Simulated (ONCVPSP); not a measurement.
**niobium (Nb) ONCV: all-electron and pseudo phase curves**

| Property | Result |
| --- | --- |
| Element | Nb |
| Generator | ONCVPSP 4.0.1 |
| Type | optimised norm-conserving Vanderbilt (ONCV) |
| Functional | revPBE |
| Relativity | scalar-relativistic |
| Frozen core | [Ar] 3d10 |
| Valence charge | 13 |
| Reference configuration | 4s2 4p6 4d4 5s1 |
| Partial waves | 4s+5s: rc 1.85 bohr, ncon 4, nbas 8, qcut 5.4 1/bohr, 3 projectors, debl 1.5 Ha; 4p: rc 1.25 bohr, ncon 3, nbas 7, qcut 6.1 1/bohr, 3 projectors, debl 3.5 Ha; 4d: rc 2.40 bohr, ncon 4, nbas 9, qcut 5.8 1/bohr, 2 projectors, debl 3.3 Ha |
| Local potential | polynomial inside 0.90 bohr (lpopt 5, dvloc0 2 Ha) |
| Core correction | none |

The phase is arctan(r·R′/R) of the radial function R(r), unwrapped; energies in Ha, scanned from -4 to 5 Ha. A pole is an energy at which the radial function vanishes at the test radius. The pseudo phase is shifted by a multiple of π to meet the all-electron one at the reference energy, and phase errors are pseudo minus all-electron; the curves can meet again beyond the range given. Levels narrower than the energy grid can be missing from the lists of poles.

Q: For each channel, where are the poles, and over which energies does the pseudopotential scatter like the atom?

A:

```tsv
channel	radius (bohr)	reference energy (Ha)	poles, all-electron	poles, pseudo	unbroken range about the reference energy with phases within 0.05 rad	phase error 1 Ha above the reference energy (rad)
s	1.88	-0.14	-1.78	-1.78	the whole range	+0.000
p	1.27	-1.27	2.72	2.72	the whole range	+0.000
d	2.43	-0.11	0.31, 3.90	0.31, 3.91	the whole range	+0.004
```

Phases in the p channel:

```json
{"E (Ha)": "-3.98", "all-electron": "0.805", "pseudo": "0.805"}
{"E (Ha)": "-3.74", "all-electron": "0.719", "pseudo": "0.718"}
{"E (Ha)": "-3.50", "all-electron": "0.611", "pseudo": "0.611"}
{"E (Ha)": "-3.26", "all-electron": "0.477", "pseudo": "0.477"}
{"E (Ha)": "-3.02", "all-electron": "0.314", "pseudo": "0.313"}
{"E (Ha)": "-2.78", "all-electron": "0.119", "pseudo": "0.119"}
{"E (Ha)": "-2.54", "all-electron": "-0.097", "pseudo": "-0.097"}
{"E (Ha)": "-2.30", "all-electron": "-0.318", "pseudo": "-0.318"}
{"E (Ha)": "-2.06", "all-electron": "-0.524", "pseudo": "-0.524"}
{"E (Ha)": "-1.82", "all-electron": "-0.702", "pseudo": "-0.702"}
{"E (Ha)": "-1.58", "all-electron": "-0.849", "pseudo": "-0.848"}
{"E (Ha)": "-1.34", "all-electron": "-0.967", "pseudo": "-0.967"}
{"E (Ha)": "-1.10", "all-electron": "-1.063", "pseudo": "-1.063"}
{"E (Ha)": "-0.86", "all-electron": "-1.141", "pseudo": "-1.141"}
{"E (Ha)": "-0.62", "all-electron": "-1.205", "pseudo": "-1.205"}
{"E (Ha)": "-0.38", "all-electron": "-1.258", "pseudo": "-1.258"}
{"E (Ha)": "-0.14", "all-electron": "-1.303", "pseudo": "-1.303"}
{"E (Ha)": "0.10", "all-electron": "-1.341", "pseudo": "-1.341"}
{"E (Ha)": "0.34", "all-electron": "-1.375", "pseudo": "-1.375"}
{"E (Ha)": "0.58", "all-electron": "-1.404", "pseudo": "-1.404"}
{"E (Ha)": "0.82", "all-electron": "-1.430", "pseudo": "-1.430"}
{"E (Ha)": "1.06", "all-electron": "-1.453", "pseudo": "-1.453"}
{"E (Ha)": "1.30", "all-electron": "-1.474", "pseudo": "-1.474"}
{"E (Ha)": "1.54", "all-electron": "-1.494", "pseudo": "-1.494"}
{"E (Ha)": "1.78", "all-electron": "-1.511", "pseudo": "-1.511"}
{"E (Ha)": "2.02", "all-electron": "-1.528", "pseudo": "-1.528"}
{"E (Ha)": "2.26", "all-electron": "-1.543", "pseudo": "-1.543"}
{"E (Ha)": "2.50", "all-electron": "-1.558", "pseudo": "-1.558"}
{"E (Ha)": "2.74", "all-electron": "-1.572", "pseudo": "-1.572"}
{"E (Ha)": "2.98", "all-electron": "-1.586", "pseudo": "-1.586"}
{"E (Ha)": "3.22", "all-electron": "-1.599", "pseudo": "-1.599"}
{"E (Ha)": "3.46", "all-electron": "-1.612", "pseudo": "-1.612"}
{"E (Ha)": "3.70", "all-electron": "-1.624", "pseudo": "-1.624"}
{"E (Ha)": "3.94", "all-electron": "-1.637", "pseudo": "-1.637"}
{"E (Ha)": "4.18", "all-electron": "-1.650", "pseudo": "-1.650"}
{"E (Ha)": "4.42", "all-electron": "-1.663", "pseudo": "-1.663"}
{"E (Ha)": "4.66", "all-electron": "-1.676", "pseudo": "-1.676"}
{"E (Ha)": "4.90", "all-electron": "-1.689", "pseudo": "-1.689"}
```

Time and hardware: the ONCVPSP run behind this took 3.7 s of wall time on one thread (processor not recorded).
